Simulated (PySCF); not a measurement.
Problem. Write a Z-matrix for `CO[SiH2][GeH3]` as optimised with PBE0-D3(BJ)/def2-SVP.

Solution. 
Z-matrix in Å and degrees, rows numbered from 1:
```
C 
O   1  1.4008
Si  2  1.6679  1  123.52
Ge  3  2.3731  2  106.55  1  -178.94
H   1  1.1061  2  111.99  3    60.92
H   1  1.1059  2  112.03  3   -60.58
H   1  1.1006  2  108.76  3  -179.83
H   3  1.5006  2  110.50  1   -58.52
H   3  1.5003  2  110.60  1    60.08
H   4  1.5417  3  109.88  2   178.42
H   4  1.5393  3  110.56  2    58.93
H   4  1.5393  3  111.09  2   -61.78
```

Ge4 (germanium bonded to Si and 3 H) is tetrahedral (angles from 108.3° to 111.1°). Si3 (oxygen-bound silicon) is tetrahedral (angles from 106.5° to 111.2°). The 4 heavy atoms lie in one plane (0.006 Å rms).

Method used: PySCF, PBE0-D3(BJ)/def2-SVP geometry optimisation, gas phase.

Stationary, but not proved a minimum. One conformer, not necessarily the lowest (C1–O2–Si3–Ge4 -179°).

On one thread of an Arm Neoverse V1 (shared host), this took 2.0 min of wall time and 0.49 GiB of memory at its peak. That covers the optimisation of the geometry.
